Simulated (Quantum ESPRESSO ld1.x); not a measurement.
The numbers below are computed, except where a source is named.
Q: Am II, configuration [Rn] 5f7 7p1 (not the ground configuration). Level of theory: Dirac Kohn-Sham, PBEsol, spin-unpolarised, spherical densities, point nucleus; open shells fill j = l - 1/2 first (ld1.x of Quantum ESPRESSO 7.5). Some entries of the table are withheld. Estimate them.

orbital,occ.,eigenvalue (eV),<r> (bohr),<1/r> (bohr^-1)
1s1/2,2,-125304,0.01299,(1)
2s1/2,2,-23693.4,0.05372,33.24
2p1/2,2,-22863.2,(2),33.09
2p3/2,4,-18366.5,(3),23.65
3s1/2,2,-6045.60,0.1401,12.03
3p1/2,2,-5669.67,(4),11.92
3p3/2,4,-4624.73,(5),9.414
3d3/2,4,(6),(7),9.319
3d5/2,6,(8),(9),8.833
4s1/2,2,-1572.55,0.3037,5.160
4p1/2,2,-1401.91,0.3015,5.042
4p3/2,4,-1124.97,0.3389,4.182
4d3/2,4,-856.458,0.3342,(10)
4d5/2,6,-806.121,0.3452,(11)
4f5/2,6,-452.565,0.3314,3.581
4f7/2,8,-439.086,0.3367,3.516
5s1/2,2,-358.018,0.6265,2.312
5p1/2,2,-290.222,0.6494,2.198
5p3/2,4,-222.024,0.7295,1.874
5d3/2,4,-123.381,0.8099,1.652
5d5/2,6,-113.257,0.8381,1.585
6s1/2,2,-57.7714,1.390,0.9627
6p1/2,2,-38.2243,1.557,0.8486
6p3/2,4,-27.6101,1.815,0.7099
5f5/2,6,-10.0868,1.326,1.025
5f7/2,1,-8.9363,1.380,0.9906
7p1/2,1,-6.3578,4.578,0.2704
7p3/2,0,-5.3943,5.193,0.2368

A: 
(1) 1s1/2 <1/r> (bohr^-1): 130.6
(2) 2p1/2 <r> (bohr): 0.04333
(3) 2p3/2 <r> (bohr): 0.05398
(4) 3p1/2 <r> (bohr): 0.1314
(5) 3p3/2 <r> (bohr): 0.1505
(6) 3d3/2 eigenvalue (eV): -4039.77
(7) 3d3/2 <r> (bohr): 0.1295
(8) 3d5/2 eigenvalue (eV): -3831.82
(9) 3d5/2 <r> (bohr): 0.1351
(10) 4d3/2 <1/r> (bohr^-1): 4.006
(11) 4d5/2 <1/r> (bohr^-1): 3.835

Cost: the calculation behind this took 1.1 s of wall time on one thread (processor not recorded).
